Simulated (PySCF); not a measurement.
**Unknown compound**

Molecular formula: C7H7BO2. Simulated spectra:

$^{1}$H NMR (400 MHz, computed): δ 7.88 (d, 1H), 7.42 (m, 1H), 7.40 (m, 1H), 7.27 (m, 1H), 5.14 (s, 2H), 4.12 (br s, 1H).

$^{13}$C{$^{1}$H} NMR (computed): δ 158.5 (C), 134.2 (CH), 133.2 (CH), 132.9 (C), 130.5 (CH), 123.0 (CH), 76.3 (CH2).

Level of theory: PBE/pcSseg-1 with gauge-including orbitals, PBE0-D3(BJ)/def2-SVP geometry, in PySCF 2.14 (non-relativistic, equivalent nuclei averaged, isolated molecule, single conformer).

References, each an isolated molecule treated in the same way: $^{1}$H (σref 31.20), $^{13}$C (σref 180.03) against TMS.

What is the structure?

## Answers


7 carbon signals for 7 carbons: no two carbons are equivalent. Carbon types of the structure: 2 × C, 4 × CH, 1 × CH2, leaving 1 H on heteroatoms. δC 158.5, 132.9: substituted aromatic carbon. δC 134.2, 133.2, 130.5, 123.0: aromatic CH. δC 76.3: sp3 CH2 bonded to O, on an aromatic ring; deshielded by the electronegative neighbour. δH 7.88, 7.42, 7.40, 7.27: hydrogen on an aromatic CH; the ring current deshields protons in the ring plane. δH 5.14: hydrogen on an sp3 CH2 bonded to O, on an aromatic ring; its carbon carries O, an electronegative neighbour. δH 4.12: hydrogen on an oxygen bonded to B; exchangeable; this is the value without hydrogen bonding to other molecules.

Structure: `C12=CC=CC=C1COB2O`.

The data come from this structure; uniqueness wasn't tested.

OH and NH positions are those of a molecule without intermolecular hydrogen bonds; in solution they move with solvent, concentration and temperature, and exchange usually removes their couplings. A carbon bonded to boron is broadened by the quadrupolar boron nucleus and is often missing from a measured spectrum. Shifts are as computed. Against solution values, carbons near 30 ppm lie about +2 ppm off and those near 130 ppm about +2 ppm. Of 1211 compounds with measured shifts, 218 miss one by over three times the rms of a fit or turn the order of signals round; such compounds aren't used in these exercises. No couplings were computed; multiplicities are counted from neighbouring protons, with m where these are inequivalent, close in shift, in a saturated or five-membered ring or joined by F or P, and br s for small geminal =CH2 splittings.

Timing: the PBE/pcSseg-1 NMR shielding run behind this (17 atoms in its input) took 44 s of wall time on one thread (processor not recorded).
